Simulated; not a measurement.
The geometry has Oh symmetry (within 0.05 Å) and had no frequency check at the DFT level, so a distortion to lower symmetry isn't ruled out.

**(CH3SiO1.5)8 cube (charge 0, multiplicity 1)**

The numbers are results of PBE0-D3(BJ)/def2-SVP // PBE-D3(BJ)/def2-SVP run with an electronic-structure code, not measurements.

- HOMO: -8.22 eV
- dipole moment: 0.00 D
- LUMO: 0.82 eV
- HOMO–LUMO gap: 9.04 eV
- vertical ionisation energy (Delta-SCF): 9.52 eV
- total energy: -3535.4370 Ha

Bond lengths (Å): Si1–O9 1.663, Si1–O10 1.663, Si1–O11 1.663, Si1–C21 1.854, Si2–O9 1.663, Si2–O12 1.663, Si2–O13 1.663, Si2–C25 1.854, Si3–O12 1.663, Si3–O14 1.663, Si3–O15 1.663, Si3–C29 1.854, Si4–O10 1.663, Si4–O14 1.663, Si4–O16 1.663, Si4–C33 1.854, Si5–O11 1.663, Si5–O17 1.663, Si5–O18 1.663, Si5–C37 1.854, Si6–O13 1.663, Si6–O17 1.663, Si6–O19 1.663, Si6–C41 1.854, Si7–O15 1.663, Si7–O19 1.663, Si7–O20 1.663, Si7–C45 1.854, Si8–O16 1.663, Si8–O18 1.663, Si8–O20 1.663, Si8–C49 1.854, C21–H22 1.108, C21–H23 1.108, C21–H24 1.108, C25–H26 1.108, C25–H27 1.108, C25–H28 1.108, C29–H30 1.108, C29–H31 1.108, C29–H32 1.108, C33–H34 1.108, C33–H35 1.108, C33–H36 1.108, C37–H38 1.108, C37–H39 1.108, C37–H40 1.108, C41–H42 1.108, C41–H43 1.108, C41–H44 1.108, C45–H46 1.108, C45–H47 1.108, C45–H48 1.108, C49–H50 1.108, C49–H51 1.108, C49–H52 1.108. Bond angles (°): O9–Si1–O10 109.5, O9–Si1–O11 109.5, O9–Si1–C21 109.4, O10–Si1–O11 109.5, O10–Si1–C21 109.4, O11–Si1–C21 109.4, O9–Si2–O12 109.5, O9–Si2–O13 109.5, O9–Si2–C25 109.4, O12–Si2–O13 109.5, O12–Si2–C25 109.4, O13–Si2–C25 109.4, O12–Si3–O14 109.6, O12–Si3–O15 109.5, O12–Si3–C29 109.4, O14–Si3–O15 109.5, O14–Si3–C29 109.4, O15–Si3–C29 109.4, O10–Si4–O14 109.5, O10–Si4–O16 109.5, O10–Si4–C33 109.4, O14–Si4–O16 109.5, O14–Si4–C33 109.4, O16–Si4–C33 109.4, O11–Si5–O17 109.5, O11–Si5–O18 109.6, O11–Si5–C37 109.4, O17–Si5–O18 109.5, O17–Si5–C37 109.4, O18–Si5–C37 109.4, O13–Si6–O17 109.5, O13–Si6–O19 109.5, O13–Si6–C41 109.4, O17–Si6–O19 109.5, O17–Si6–C41 109.4, O19–Si6–C41 109.4, O15–Si7–O19 109.5, O15–Si7–O20 109.5, O15–Si7–C45 109.4, O19–Si7–O20 109.5, O19–Si7–C45 109.4, O20–Si7–C45 109.4, O16–Si8–O18 109.5, O16–Si8–O20 109.5, O16–Si8–C49 109.4, O18–Si8–O20 109.5, O18–Si8–C49 109.4, O20–Si8–C49 109.4, Si1–O9–Si2 148.3, Si1–O10–Si4 148.2, Si1–O11–Si5 148.2, Si2–O12–Si3 148.0, Si2–O13–Si6 148.4, Si3–O14–Si4 148.5, Si3–O15–Si7 148.3, Si4–O16–Si8 148.1, Si5–O17–Si6 148.1, Si5–O18–Si8 148.5, Si6–O19–Si7 148.3, Si7–O20–Si8 148.2, Si1–C21–H22 110.6, Si1–C21–H23 110.6, Si1–C21–H24 110.6, H22–C21–H23 108.4, H22–C21–H24 108.4, H23–C21–H24 108.4, Si2–C25–H26 110.6, Si2–C25–H27 110.6, Si2–C25–H28 110.5, H26–C25–H27 108.4, H26–C25–H28 108.4, H27–C25–H28 108.4, Si3–C29–H30 110.5, Si3–C29–H31 110.6, Si3–C29–H32 110.6, H30–C29–H31 108.4, H30–C29–H32 108.4, H31–C29–H32 108.4, Si4–C33–H34 110.6, Si4–C33–H35 110.6, Si4–C33–H36 110.6, H34–C33–H35 108.4, H34–C33–H36 108.4, H35–C33–H36 108.4, Si5–C37–H38 110.6, Si5–C37–H39 110.6, Si5–C37–H40 110.6, H38–C37–H39 108.4, H38–C37–H40 108.4, H39–C37–H40 108.4, Si6–C41–H42 110.6, Si6–C41–H43 110.6, Si6–C41–H44 110.6, H42–C41–H43 108.4, H42–C41–H44 108.4, H43–C41–H44 108.4, Si7–C45–H46 110.6, Si7–C45–H47 110.6, Si7–C45–H48 110.6, H46–C45–H47 108.4, H46–C45–H48 108.4, H47–C45–H48 108.4, Si8–C49–H50 110.6, Si8–C49–H51 110.6, Si8–C49–H52 110.6, H50–C49–H51 108.4, H50–C49–H52 108.4, H51–C49–H52 108.4.
Charge 0, spin multiplicity 1.
